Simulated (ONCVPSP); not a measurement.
# Pseudopotential generation for Md: ONCV, BLYP, scalar-relativistic.

| Quantity | Value |
| --- | --- |
| Element | mendelevium (Md) |
| Generator | ONCVPSP 4.0.1 |
| Type | optimised norm-conserving Vanderbilt (ONCV) |
| Functional | BLYP |
| Relativity | scalar-relativistic |
| Frozen core | [Xe] 4f14 5d10 |
| Valence charge | 23 |
| Reference configuration | 5f12 6s2 6p6 6d1 7s2 |
| Partial waves | 6s+7s: rc 2.15 bohr, ncon 3, nbas 7, qcut 4.7 1/bohr, 2 projectors; 6p: rc 2.10 bohr, ncon 4, nbas 8, qcut 7.4 1/bohr, 1 projector; 6d: rc 4.00 bohr, ncon 3, nbas 8, qcut 3.9 1/bohr, 2 projectors, debl 1.5 Ha; 5f: rc 1.15 bohr, ncon 4, nbas 8, qcut 14 1/bohr, 1 projector |
| Local potential | polynomial inside 0.75 bohr (lpopt 1, dvloc0 0 Ha) |
| Core correction | polynomial model core, fcfact 0.7 |

All-electron outer shells of the reference configuration (BLYP, scalar-relativistic, ld1.x):

```
shell  level (eV)  outermost node (bohr)  outermost maximum (bohr)
   5d     -147.17                   0.37                      0.67
   6s      -66.28                   0.65                      1.12
   6p      -28.52                   0.75                      1.36
   5f      -10.13                   0.36                      0.80
   7s       -4.88                   1.46                      2.96
   6d       -1.39                   0.89                      2.16
```

Does the generator finish with these settings?

Yes, a potential is produced and its reference levels are reproduced.

Estimate the cutoffs (Ha) at which the residual kinetic energy of the hardest occupied pseudo-wave falls to 1 and 0.1 mHa per electron.

80 Ha and 89 Ha.

Does the potential have ghost states?

Ghosts flagged at negative energy: s at -437.8 eV, p at -330.4 eV, d at -125.6 eV; GHOST(+) flagged for s at 85.7 eV. A true bound ghost makes a file unfit for plane-wave use.

Which valence shell sets the plane-wave cutoff?

5f: 80 Ha for 1 mHa per electron, against 16 Ha for 6p.

Its largest configuration-test error is -144 meV (5f13 6s2 6p6 6d0 7s2). 2 of 4 tests not solved or not reliable.

Time and hardware: the ONCVPSP run behind this needed 7.9 s (wall time) on one thread (processor not recorded).
